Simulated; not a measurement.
Values are calculated unless marked as measured or tabulated.
Question: Species: Np+. Configuration: [Rn] 5f4 6d1 7s1 (the NIST ground configuration). Level of theory: scalar-relativistic Kohn-Sham, r2SCAN, spin-polarised, spherical densities, finite nucleus; open shells are filled with parallel spins first (spin-orbit coupling, left out, can overturn this in heavy ions); meta-GGA in the generalised Kohn-Sham scheme; Fermi nuclear charge, rms radius 5.7436 fm (a radial shooting solver on a logarithmic mesh with Libxc functionals). Some entries of the table are withheld. Estimate them.

orbital,occ.,eigenvalue (hartree),<r^2> (bohr^2),<1/r> (bohr^-1)
1s up,1,-4379.201,0.0002541,125.0
1s down,1,-4379.201,0.0002541,125.0
2s up,1,-823.8063,0.003788,29.49
2s down,1,-823.8057,0.003788,29.49
2p up,3,-682.2029,0.003406,24.49
2p down,3,-682.2023,0.003406,24.49
3s up,1,-209.5079,0.02423,10.87
3s down,1,-209.4878,0.02423,10.87
3p up,3,-170.1608,0.02610,9.467
3p down,3,-170.1400,0.02609,9.467
3d up,5,-136.4093,0.02178,8.762
3d down,5,-136.3932,0.02178,8.763
4s up,1,-54.25356,0.1116,4.742
4s down,1,-54.24305,0.1116,4.741
4p up,3,-41.35755,0.1304,4.168
4p down,3,-41.35033,0.1305,4.167
4d up,5,-28.47869,0.1424,3.763
4d down,5,-28.46991,0.1424,3.762
4f up,7,-14.92621,0.1412,3.417
4f down,7,-14.90858,0.1411,3.417
5s up,1,-12.37637,0.4802,2.132
5s down,1,-12.31532,0.4777,2.139
5p up,3,-8.39164,0.6099,1.841
5p down,3,-8.30560,0.6060,1.849
5d up,5,-4.18403,0.8463,1.532
5d down,5,-4.07354,0.8413,1.540
6s up,1,-2.13760,2.319,0.9169
6s down,1,-2.03273,2.362,0.9064
6p up,3,-1.16588,3.550,0.7285
6p down,3,-1.07820,3.566,0.7227
5f up,4,-0.41468,2.381,(1)
7s up,1,-0.37235,14.83,0.3434
6d up,1,-0.31188,9.524,0.4456
5f down,0,-0.29063,2.431,(2)

Answer: 
(1) 5f up <1/r> (bohr^-1): 0.9685
(2) 5f down <1/r> (bohr^-1): 0.9658

Cost: the calculation behind this took 0.32 s of wall time on one thread (processor not recorded).
